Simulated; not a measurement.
Th88+, 2 electrons, occupied as [He]. Method: scalar-relativistic Kohn-Sham, PBE, spin-polarised, spherical densities, finite nucleus; Fermi nuclear charge, rms radius 5.7848 fm; computed with a radial shooting solver on a logarithmic mesh with Libxc functionals.

Radial electron density D(r) = 4 pi r^2 rho(r):

r (bohr),D(r) (e/bohr)
0.00117,20.40
0.001406,25.84
0.00169,32.45
0.002048,40.69
0.002461,49.90
0.002958,60.27
0.003556,71.50
0.004309,83.50
0.005179,94.32
0.006225,103.2
0.007483,108.8
0.009067,109.5
0.0109,104.2
0.0131,92.74
0.01575,76.27
0.01908,56.16
0.02293,37.23
0.02757,21.48
0.03314,10.49
0.03983,4.191
0.04826,1.243
0.05801,0.2879
0.06973,0.04693
0.08382,0.005015
0.1016,0.0002826

D(r) has 1 maximum, at r = 0.00844 bohr.

The run behind this took 0.08 s of wall time on one thread (processor not recorded).
